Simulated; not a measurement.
Numerical settings for the rutherfordium ion Rf3+, [Rn] 5f14 7s1. Method: Dirac Kohn-Sham, LDA (Slater exchange, Perdew-Wang correlation), spin-unpolarised, spherical densities, point nucleus; computed with a radial shooting solver on a logarithmic mesh with Libxc functionals. The defaults (mesh step 0.008 in ln r, mesh end at 40 bohr or more with all orbitals vanishing there, Anderson mixing 0.5 over 9 steps, residual threshold near 1e-9 with the energy settled to 1e-9 hartree or 1e-11 of itself, here a cap of 92 iterations) give E = -38758.438 hartree and 7s1/2 at -28.419 eV in 15 iterations. Run on one thread of a shared host, so times are rough (Arm Neoverse V2): 0.21 s of CPU time, 0.21 s wall, 15 iterations on 2585 mesh points. Changes against that run (0 stands for a change within the tolerance of the run):

| setting | iterations | converged | E (mhartree) | e(7s1/2) (meV) | CPU (s) |
|---|---|---|---|---|---|
| mesh step in ln r 0.02 | 15 | yes | +0.00359 | 0 | 0.09 |
| mesh step in ln r 0.012 | 15 | yes | 0 | 0 | 0.14 |
| mesh step in ln r 0.2 | 4 | no | diverged | - | 0.01 |
| mesh end (bohr) 20 | 15 | yes | 0 | 0 | 0.2 |
| mesh end (bohr) 2 | 14 | level above zero | +1.12e+04 | +1.39e+05 | 0.15 |
| residual threshold 1e-16 | 92 | no | 0 | 0 | 0.57 |
| residual threshold 0.1 | 10 | yes | 0 | +0.723 | 0.16 |
| mixing 0.2 | 17 | yes | 0 | 0 | 0.24 |
| linear mixing, mixing 0.8 | 92 | no | +4.78e+04 | +4.18e+03 | 2.1 |
| linear mixing, mixing 0.2 | 89 | yes | 0 | 0 | 0.84 |
| mixing history 20 | 21 | yes | 0 | 0 | 0.26 |
| iteration cap 3 | 3 | no | +327 | -1.41e+03 | 0.06 |

Settled on a wrong energy, with an occupied level pushed above zero by the early mesh end: mesh end (bohr) 2 (+11.2 hartree). Apart from these: no run marked as converged misses the energy by more than 1 mhartree. A mesh that ends early acts as a hard wall.
